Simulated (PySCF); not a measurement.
These 3 structures share the formula C7H4ClN. Method used: PySCF, PBE0-D3(BJ)/def2-SVP geometry optimisation, gas phase. Energies are electronic, without zero-point or thermal terms, for one conformer each. No frequencies were run at this level. Point groups hold within 0.08 Å.

Task: Order them by energy at this level, lowest first, and give relative energies in kcal/mol.
A. 4-chlorobenzonitrile, `N#Cc1ccc(cc1)Cl`
B. `N#CC1=CC=CC=C1Cl` (2-chlorobenzonitrile)
C. `N#CC1=CC=CC(Cl)=C1` (3-chlorobenzonitrile)

Result: A (0.0), C (0.7), B (1.2).

Neighbours under 2.5 kcal/mol apart (N#Cc1ccc(Cl)cc1 and N#Cc1cccc(Cl)c1; N#Cc1cccc(Cl)c1 and N#Cc1ccccc1Cl) can change places with a better method, another conformer or zero-point energy.

| SMILES | E (Eh) | E rel (kcal/mol) | dipole (D) | point group | A, B, C (MHz) |
| --- | --- | --- | --- | --- | --- |
| N#Cc1ccc(Cl)cc1 | -783.19063 | 0.0 | 3.09 | C2v | 5645, 692.8, 617.1 |
| N#Cc1cccc(Cl)c1 | -783.18956 | 0.7 | 3.84 | Cs | 2776, 886.6, 672.0 |
| N#Cc1ccccc1Cl | -783.18870 | 1.2 | 4.99 | Cs | 1976, 1386, 814.7 |

Task: How do the relative energies change in single points at PBE0/pcSseg-1 (no added dispersion term) on the same geometries?

Result: 
```json
{"SMILES": "N#Cc1ccc(Cl)cc1", "PBE0-D3(BJ)/def2-SVP (kcal/mol)": "0.0", "PBE0/pcSseg-1 (kcal/mol)": "0.0", "shift": "0.0"}
{"SMILES": "N#Cc1cccc(Cl)c1", "PBE0-D3(BJ)/def2-SVP (kcal/mol)": "0.7", "PBE0/pcSseg-1 (kcal/mol)": "0.7", "shift": "0.0"}
{"SMILES": "N#Cc1ccccc1Cl", "PBE0-D3(BJ)/def2-SVP (kcal/mol)": "1.2", "PBE0/pcSseg-1 (kcal/mol)": "2.0", "shift": "+0.8"}
```

Each column counts from its own lowest isomer. The order is unchanged; the largest shift is 0.8 kcal/mol.

Wall-clock times with 13 atoms in the input: PBE0/pcSseg-1 NMR shielding (3 runs), 24 to 37 s each; PBE0-D3(BJ)/def2-SVP geometry optimisation (3 runs), 30 to 74 s each. They ran on one thread (processor not recorded). The times give a sense of scale, and aren't a controlled comparison.
